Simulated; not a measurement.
Input:

Input:
```yaml
crystal:
  periodic: [false, false, false]
  atoms:
    - {symbol: C, position_ang: [-0.00057125, -0.00152538, 0.99189986]}
    - {symbol: C, position_ang: [0.00057125, 0.00152538, -0.99189986]}
    - {symbol: H, position_ang: [1.07530683, 0.00252215, 1.13366731]}
    - {symbol: H, position_ang: [-0.54232627, 0.92793247, 1.13415883]}
    - {symbol: H, position_ang: [-0.53493815, -0.93568192, 1.13129715]}
    - {symbol: H, position_ang: [0.53493815, 0.93568192, -1.13129715]}
    - {symbol: H, position_ang: [-1.07530683, -0.00252215, -1.13366731]}
    - {symbol: H, position_ang: [0.54232627, -0.92793247, -1.13415883]}
basis:
  gaussian:
    orbitals: def2-TZVPD
hamiltonian:
  xc: {name: r2SCAN}
total_charge: 2
```

### Question
Which total energy does the run end on?

### Answer
-78.66199 Eh (r2SCAN/def2-TZVPD). The basis has 128 functions.

This state (charge 2, singlet) is run at the relaxed geometry of the species with charge 1 and multiplicity 2.
